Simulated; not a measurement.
Calculated with an electronic-structure code (gas phase, PBE0-D4/def2-TZVP geometries, no zero-point term in ΔE). CCSD(T)/CBS is the MP2 limit (def2-TZVPP, def2-QZVPP) plus CCSD(T) − MP2 in def2-TZVPP, frozen cores. This one scheme is used for every species. DFT in def2-TZVPP. Each species was taken in one conformer, which may not be the lowest.

Reaction (cleavage of the Si–B bond): `B[Si](C)(F)Cl` + `CCO` → `CCO[Si](C)(F)Cl` + BH₃

```csv
species,ωB97M-V energy (Eh)
`B[Si](C)(F)Cl`,-915.58342
`CCO`,-155.02780
`CCO[Si](C)(F)Cl`,-1044.08347
BH₃,-26.58382
```

**Question.** Work out ΔE.

**Answer.** ΔE = (-1044.08347) + (-26.58382) − (-915.58342) − (-155.02780) = -0.05607 Eh = -35.2 kcal/mol. CCSD(T)/CBS gives -34.6 kcal/mol.

Largest T1 diagnostic among the species: 0.011.

In def2-TZVPP, CCSD(T) changes the Hartree–Fock value by +3.4 kcal/mol (the triples alone add +0.3 kcal/mol) and MP2 changes it by +1.5 kcal/mol. From PBE to PBE0 (25 % exact exchange), in def2-TZVPP and without D4, ΔE moves by −2.4 kcal/mol.

Wall-clock times of runs on species here: PBE0-D4/def2-TZVP relaxation (4 runs), 2 to 83 s each. They ran on 2 to 4 threads of AMD EPYC 7R13 or Arm Neoverse V1 (where recorded), plus one NVIDIA H100 GPU for one of the runs. Some shared hosts and GPUs; development build.
